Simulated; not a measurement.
Consider the cleavage of the Si–Si bond: `O[SiH](F)[Si](O)(O)O` + `[OH][GaH2]` → `O[Si](O)(O)[O][GaH2]` + `O[SiH2]F`.

Calculated with an electronic-structure code (gas phase, PBE0-D4/def2-TZVP geometries, no zero-point term in ΔE). CCSD(T)/CBS adds triple-zeta CCSD(T) − MP2 to the extrapolated MP2 energy (def2 sets, frozen cores). For Ga outer-core shells are correlated without core-valence functions, which leaves a few kJ/mol of doubt a bond. Scalar relativity is left out up to krypton. One conformer a species, not always the lowest. Close contacts that the SMILES don't draw, and that count in the energies: Ga···O 2.20 Å in `O[Si](O)(O)[O][GaH2]`.

`O[SiH](F)[Si](O)(O)O`:

```xyz
12

O    -0.563    0.905    1.998
Si    0.760    0.676    1.048
F     1.326    2.098    0.564
Si   -0.105   -0.508   -0.778
O    -1.673   -0.055   -0.964
O     0.613   -0.242   -2.224
O     0.116   -2.080   -0.401
H    -0.446    1.241    2.889
H     1.865    0.067    1.835
H    -2.162    0.122   -0.156
H     0.303    0.513   -2.726
H    -0.034   -2.737   -1.085
```

`[OH][GaH2]`:

Z-matrix (Å, degrees):
```
Ga
O 1 1.788
H 1 1.565 2 117.5
H 1 1.556 2 113.8 3 180.0
H 2 0.959 1 114.1 3 0.0
```

`O[Si](O)(O)[O][GaH2]`:

Z-matrix (Å, degrees):
```
Si
O 1 1.629
O 1 1.626 2 106.2
Ga 1 2.707 2 132.8 3 -176.6
O 1 1.697 2 113.4 3 -114.3
O 1 1.596 2 115.1 3 135.7
H 2 0.959 1 116.0 3 -159.5
H 3 0.958 1 117.0 2 26.1
H 4 1.562 1 111.6 2 176.0
H 4 1.561 1 117.5 2 11.0
H 5 0.959 1 119.6 2 96.2
```

`O[SiH2]F`:

Cartesian coordinates in Å:
```
O 0.507 1.005 -0.594
Si -0.042 -0.229 0.317
F 0.316 -1.635 -0.349
H 0.073 1.200 -1.425
H 0.664 -0.138 1.608
H -1.518 -0.202 0.442
```

| species | CCSD(T)/CBS(def2) energy (Eh) |
| --- | --- |
| `O[SiH](F)[Si](O)(O)O` | -981.94318 |
| `[OH][GaH2]` | -2000.92981 |
| `O[Si](O)(O)[O][GaH2]` | -2516.97490 |
| `O[SiH2]F` | -465.96250 |

(1) Work out ΔE.

Largest T1 diagnostic among the species: 0.015.

Results:

(1) ΔE = (-2516.97490) + (-465.96250) − (-981.94318) − (-2000.92981) = -0.06441 Eh = -40.4 kcal/mol.

From PBE to PBE0 (25 % exact exchange), in def2-TZVPP and without D4, ΔE moves by −4.1 kcal/mol. In def2-TZVPP, CCSD(T) changes the Hartree–Fock value by +2.9 kcal/mol (the triples alone add +0.4 kcal/mol) and MP2 changes it by +1.8 kcal/mol.

Wall times of runs on species here (5 to 12 atoms): PBE0-D4/def2-TZVPP single point (4 runs), 1.4 to 14 s each on 2 threads, plus one NVIDIA H100 GPU for 2 of the runs; CCSD(T)/def2-TZVPP single point (4 runs), 7.5 to 68 s each on 2 threads, plus one NVIDIA H100 GPU for 2 of the runs; PBE0-D4/def2-TZVP relaxation (4 runs), 12 to 68 s each on 2 threads, plus one NVIDIA H100 GPU for 2 of the runs; PBE0-D4/def2-TZVP vibrational analysis (3 runs), 38 s to 2.8 min each on 2 threads, plus one NVIDIA H100 GPU for one of the runs. The processor was AMD EPYC 7R13 (where recorded). Some hosts and some GPUs were shared, so the times are rough. The program was a development build.
